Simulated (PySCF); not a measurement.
A GIAO shielding run with PySCF 2.14.0 with density-fitted response routines (density fitting, non-relativistic, gas phase) on `CC(C)O[SiH2]O`, C3H10O2Si:

```
{"job": {"kind": "nmr", "xc": "PBE0", "basis": "pcSseg-1", "pop": false}, "charge": 0, "multiplicity": 1}
C     -1.307058    -1.256904    -0.513858
C     -0.506176    -0.128462     0.105845
C     -1.187911     1.221267    -0.039903
O      0.763353    -0.102320    -0.517285
Si     2.190505     0.421638     0.143896
O      3.425373    -0.550209    -0.373394
H     -1.444560    -1.075034    -1.590833
H     -2.297403    -1.344180    -0.042632
H     -0.777256    -2.213072    -0.394473
H     -0.376263    -0.340151     1.187144
H     -0.596388     2.015450     0.441634
H     -1.297057     1.475773    -1.105538
H     -2.186366     1.213857     0.422862
H      2.564393     1.782174    -0.319241
H      2.015774     0.388719     1.632567
H      3.304153    -1.496815    -0.255354
```

Hardware: 1 thread of an Arm Neoverse N1, shared host.

**Question.** How large is the calculation?

**Answer.** 58 electrons, 159 basis functions and 848 auxiliary functions.

**Question.** How long does it take?

**Answer.** 26 s of wall time, with 14 SCF cycles and 4 response iterations. Times on a shared host scatter by some tens of per cent.

**Question.** And these other runs on the same molecule and hardware: GIAO shielding at B3LYP/pcSseg-1; GIAO shielding at B97-D/pcSseg-1; GIAO shielding at KT2/pcSseg-1; GIAO shielding at KT3/pcSseg-1; GIAO shielding at mPW1PW91/pcSseg-1?

**Answer.** B3LYP/pcSseg-1: 159 functions, 25 s; B97-D/pcSseg-1: 159 functions, 38 s; KT2/pcSseg-1: 159 functions, 42 s; KT3/pcSseg-1: 159 functions, 45 s; mPW1PW91/pcSseg-1: 159 functions, 25 s.
